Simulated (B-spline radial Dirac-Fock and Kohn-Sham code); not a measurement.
Ionisation of each subshell: Cm⁷⁴⁺

System: Cm⁷⁴⁺ in the configuration [Ar] 3d4; nuclear rms radius 5.8153 fm (A = 247).

Level of theory: Dirac-Fock ΔSCF + Breit + QED; a radial atomic solver. The model has no electron correlation. Energies are counted from the vacuum level.

All terms are in eV, carry their sign (relaxation lowers the binding energy) and add up to the binding energy; ⟨r⟩ is the mean radius of the orbital in the initial state.

```tsv
subshell	−ε (Koopmans)	relaxation	Breit	self-energy	vacuum polarisation	binding energy	⟨r⟩ (bohr)
K	135229.5	-49.77	-557.23	-407.50	108.44	134323.4	0.013
L1	30576.1	-14.06	-71.40	-69.71	17.98	30438.9	0.053
L2	29749.3	-18.36	-115.87	-8.05	2.53	29609.5	0.042
L3	24948.5	-13.61	-58.74	-6.92	-0.45	24868.8	0.053
M1	11664.6	-2.00	-17.03	-18.01	4.64	11632.2	0.132
M2	11316.5	-2.58	-27.57	-2.80	0.77	11284.3	0.124
M3	10075.4	-1.80	-13.81	-2.31	-0.12	10057.3	0.140
M4,5	9491.7	-2.47	-9.03	0.33	-0.13	9480.4	0.124
```

For the deepest level, K (1s), the Breit terms make up -0.415 % of the binding energy, QED -0.223 % and orbital relaxation -0.037 %.

Spin-orbit splittings: 2p 4740.7 eV, 3p 1227.0 eV.

Going to the tabulated ground configuration of the next ion removes an electron from M4,5 (3d), computed at 9480.4 eV. NIST lists 9630 ± 90 eV as the ionisation energy of this species (theoretical), +149.62 eV from the computed value. Where a p, d or f shell is open in either ion the computed value averages over both j values and all terms, while the table refers to the lowest levels; that difference holds spin-orbit splitting (largest in heavy or highly charged ions), term energies where several electrons share open shells, and correlation, and it can reach 10 % or more.
